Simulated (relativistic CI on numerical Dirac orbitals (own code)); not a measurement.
**Calculated levels, Lv CVII**

These numbers are calculated, not measured: Dirac-Coulomb-Breit CI, orbitals from a KLI potential per configuration, QED by a radiative potential, unscaled Slater integrals (own radial code, finite nucleus).

CI space (outside the closed core 1s2): 2s2 2p6, 2s2 2p5 3s, 2s2 2p5 3p, 2s2 2p5 3d, 2s 2p6 3s, 2s2 2p5 4s, 2s2 2p5 4p, 2s2 2p4 3s2, 2s 2p6 3p, 2s2 2p5 4d, 2s2 2p5 4f, 2s2 2p4 3s 3p, 2s 2p6 3d, 2s2 2p4 3s 3d, 2s2 2p4 3p2, 2s2 2p4 3p 3d. Levels of other configurations are missing.

```
No.  Configuration  Term  J   E (eV)    %  Next component (%)  Lifetime (s)       jj configuration (%)
  1        2s2 2p6    1S  0      0.0  100                                                 closed (100)
  2     2s2 2p5 3s   3P°  2  19214.5  100                          3.62e-12           2p3/2^3 3s (100)
  3     2s2 2p5 3s   1P°  1  19233.0   67              33 3P°      5.88e-16           2p3/2^3 3s (100)
  4     2s2 2p5 3p    3D  2  19492.1   50               33 1D      8.88e-14        2p3/2^3 3p1/2 (100)
  5     2s2 2p5 3p    3P  1  19495.7   50               30 3S      2.20e-13        2p3/2^3 3p1/2 (100)
  6     2s2 2p5 3p    3D  3  23321.7  100                          4.39e-15        2p3/2^3 3p3/2 (100)
  7     2s2 2p5 3p    1P  1  23324.8   56               37 3S      4.40e-15        2p3/2^3 3p3/2 (100)
  8     2s2 2p5 3p    3P  2  23349.6   67               33 1D      4.05e-15        2p3/2^3 3p3/2 (100)
  9     2s2 2p5 3p    1S  0  23463.8   66               34 3P      3.97e-15        2p3/2^3 3p3/2 (100)
 10     2s2 2p5 3d   3P°  0  23608.0  100                          5.75e-15        2p3/2^3 3d3/2 (100)
 11     2s2 2p5 3d   3F°  3  23610.7   53              40 1F°      5.74e-15        2p3/2^3 3d3/2 (100)
 12     2s2 2p5 3d   3P°  1  23620.6   57              38 3D°      5.93e-16        2p3/2^3 3d3/2 (100)
 13     2s2 2p5 3d   3D°  2  23633.9   54              19 1D°      5.64e-15        2p3/2^3 3d3/2 (100)
 14     2s2 2p5 3d   3F°  4  24281.3  100                          3.02e-13        2p3/2^3 3d5/2 (100)
 15     2s2 2p5 3d   1D°  2  24298.5   47              42 3P°      1.12e-13        2p3/2^3 3d5/2 (100)
 16     2s2 2p5 3d   3D°  3  24314.8   71              27 1F°      2.91e-13        2p3/2^3 3d5/2 (100)
 17     2s2 2p5 3d   1P°  1  24358.5   61              27 3P°      5.51e-17        2p3/2^3 3d5/2 (100)
 18     2s2 2p5 4s   3P°  2  29942.4  100                          1.25e-15           2p3/2^3 4s (100)
 19     2s2 2p5 4s   1P°  1  29948.4   67              33 3P°      7.24e-16           2p3/2^3 4s (100)
 20     2s2 2p5 4p    3D  2  30051.7   50               33 1D      1.01e-15        2p3/2^3 4p1/2 (100)
 21     2s2 2p5 4p    3P  1  30053.3   50               30 3S      1.01e-15        2p3/2^3 4p1/2 (100)
 22     2s2 2p5 4p    3D  3  31609.2  100                          4.75e-15        2p3/2^3 4p3/2 (100)
 23     2s2 2p5 4p    1P  1  31610.4   56               37 3S      4.52e-15        2p3/2^3 4p3/2 (100)
 24     2s2 2p5 4p    3P  2  31619.9   67               33 1D      4.60e-15        2p3/2^3 4p3/2 (100)
 25     2s2 2p5 4p    1S  0  31654.5   66               33 3P      4.98e-15        2p3/2^3 4p3/2 (100)
 26     2s2 2p5 4d   3P°  0  31717.6  100                          1.47e-15        2p3/2^3 4d3/2 (100)
 27     2s2 2p5 4d   3F°  3  31718.3   53              40 1F°      1.49e-15        2p3/2^3 4d3/2 (100)
 28     2s2 2p5 4d   3P°  1  31722.0   56              39 3D°      8.49e-16        2p3/2^3 4d3/2 (100)
 29     2s2 2p5 4d   3D°  2  31726.9   54              20 1D°      1.50e-15        2p3/2^3 4d3/2 (100)
 30     2s2 2p5 4d   3F°  4  32008.5  100                          1.10e-15        2p3/2^3 4d5/2 (100)
 31     2s2 2p5 4d   1D°  2  32015.0   47              42 3P°      1.10e-15        2p3/2^3 4d5/2 (100)
 32     2s2 2p5 4d   3D°  3  32021.2   71              27 1F°      1.11e-15        2p3/2^3 4d5/2 (100)
 33     2s2 2p5 4d   1P°  1  32037.0   61              27 3P°      1.39e-16        2p3/2^3 4d5/2 (100)
 34     2s2 2p5 4f    3G  4  32058.7   53               43 1G      5.01e-16        2p3/2^3 4f5/2 (100)
 35     2s2 2p5 4f    3D  1  32060.8  100                          5.03e-16        2p3/2^3 4f5/2 (100)
 36     2s2 2p5 4f    3F  2  32064.4   50               41 3D      4.98e-16        2p3/2^3 4f5/2 (100)
 37     2s2 2p5 4f    3F  3  32065.9   50               24 1F      5.02e-16        2p3/2^3 4f5/2 (100)
 38     2s2 2p5 4f    3G  5  32188.7  100                          5.44e-16        2p3/2^3 4f7/2 (100)
 39     2s2 2p5 4f    1D  2  32193.4   58               37 3D      5.12e-16        2p3/2^3 4f7/2 (100)
 40     2s2 2p5 4f    1F  3  32194.3   43               41 3D      5.46e-16        2p3/2^3 4f7/2 (100)
 41     2s2 2p5 4f    3F  4  32195.7   72               23 1G      5.46e-16        2p3/2^3 4f7/2 (100)
 42     2s2 2p5 3s   3P°  1  32730.4   67              33 1P°      2.72e-15     2p1/2 2p3/2^4 3s (100)
 43     2s2 2p5 3s   3P°  0  32730.7  100                          4.49e-14     2p1/2 2p3/2^4 3s (100)
 44     2s2 2p5 3p    3D  1  32977.9   74               22 1P      4.89e-14  2p1/2 2p3/2^4 3p1/2 (100)
 45     2s2 2p5 3p    3P  0  33120.5   65               34 1S      1.93e-14   2p1/2 2p3/2^4 3p1/2 (99)
```

Energies count from the lowest computed level; ° marks odd parity; lifetimes are radiative, by E1, M1, E2, M2 decay to levels of this space only. Filled j subshells are mostly left out of the jj labels.

The mean weight of the leading LS term, summed over parents, in these 45 levels is 69 %, and that of the leading jj configuration (from the same eigenvectors) 100 %, so jj coupling describes them better and the LS labels are nominal.

At this charge energies of transitions that change n are usually good to better than 1 %, and those within a shell (Δn = 0) to a few per cent.

LS names give the leading component of a level, which can be under half, so a name can repeat, a term be missing and a line seem to break the LS rules.

Time and hardware: the run behind this needed 0.86 s of wall time on one thread (processor not recorded).
